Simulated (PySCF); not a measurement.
Chain-length series, n-germane amino/cyano (end groups after the name). Gas-phase values, no solvent. One relaxed conformer stands for each flexible species; it need not be the lowest. Strings in code marks are SMILES.

These are TPSSh-D3(BJ)/def2-TZVP // PBE0-D3(BJ)/def2-SVP in PySCF values and carry that method's errors. Delta-SCF ions had no search for a lower state. Excitations are Tamm–Dancoff values on a coarser integration grid. The basis has no diffuse functions, so Rydberg states are missing or too high.

```tsv
species	HOMO (eV)	vertical ionisation energy (Delta-SCF) (eV)	S1 excitation (TDA) (eV)	S1 oscillator strength	S1–T1 gap (TDA) (eV)
n = 1 (`[NH2][GeH2][C]#N`)	-7.26	10.16	5.74	0.016	0.37
n = 2 (`N#[C][GeH2][GeH2][NH2]`)	-7.01	9.51	5.61	0.005	0.35
n = 3 (`N#[C][GeH2][GeH2][GeH2][NH2]`)	-6.91	9.23	5.35	0.019	0.33
n = 4 (`[C]([GeH2][GeH2][GeH2][GeH2][NH2])#N`)	-6.82	8.90	5.14	0.036	0.29
n = 5 (`N#[C][GeH2][GeH2][GeH2][GeH2][GeH2][NH2]`)	-6.75	8.62	4.99	0.067	0.30
```
